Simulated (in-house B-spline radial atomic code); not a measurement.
Whole-atom quantities along the 30-electron series, configuration [Ar] 3d10 4s2. Breit and QED terms are first order and not part of the total energy; the density at the nucleus is averaged over the nuclear charge. Computed with an all-electron radial atomic-structure program (B-spline basis): Dirac-Hartree-Fock, average of the configuration, finite nuclei.

For ions that NIST doesn't list, the configuration is carried over from the isoelectronic series.

```
  ion    Z  E/Z² (Eh)  Σ<r²> (bohr²)  n(0)/Z³ (bohr⁻³)  Lamb diamagnetic shielding (ppm)  repulsion over attraction  Breit energy (eV)  vacuum polarisation (eV)  Dirac less non-relativistic energy (Eh)
Bk67+   97    -2.9876        0.53558            8.9789                           12496.4                    0.05646            1120.77                   -298.41                                 -3012.01
Cf68+   98    -3.0009        0.52061            9.4373                           12725.5                   0.055676            1162.86                   -317.84                                 -3165.55
Es69+   99    -3.0143        0.50616            9.9487                           12960.2                   0.054899            1206.29                   -338.66                                 -3326.15
Fm70+  100     -3.028        0.49221             10.46                           13200.1                   0.054131            1251.07                   -360.77                                 -3493.72
Md71+  101    -3.0419        0.47875             11.04                           13446.3                   0.053369             1297.3                   -384.53                                 -3669.07
No72+  102     -3.056        0.46574             11.66                           13698.8                   0.052614            1345.01                   -409.94                                  -3852.3
Lr73+  103    -3.0702        0.45317             12.26                             13957                   0.051867            1394.19                   -436.83                                 -4043.26
Rf74+  104    -3.0848        0.44101            12.965                             14223                   0.051124            1445.02                   -465.89                                 -4243.31
Db75+  105    -3.0997        0.42925            13.718                           14496.3                   0.050387             1497.5                   -497.01                                 -4452.37
Sg76+  106    -3.1148        0.41788            14.526                           14777.4                   0.049654            1551.71                   -530.35                                 -4670.87
Bh77+  107    -3.1302        0.40686            15.392                           15066.6                   0.048926            1607.72                    -566.1                                 -4899.25
Hs78+  108     -3.146        0.39619            16.351                           15365.1                   0.048201            1665.63                   -604.62                                 -5138.26
Mt79+  109    -3.1619        0.38586            17.235                           15670.6                   0.047487            1725.33                   -645.15                                 -5386.81
Ds80+  110    -3.1783        0.37585            18.229                           15986.5                   0.046774            1787.11                    -688.9                                 -5647.05
Rg81+  111     -3.195        0.36614            19.384                           16313.9                   0.046061            1851.13                   -736.42                                 -5919.98
```

(1) With what power of Z does the column «Breit energy (eV)» change over this range?

Answers

(1) A fit of the logarithm of its size against log Z from Z = 97 to 111 has slope 3.72.

Cost: 30 timed runs behind this took 0.03 to 0.92 s of wall time each (median 0.22 s), on one thread (processor not recorded).
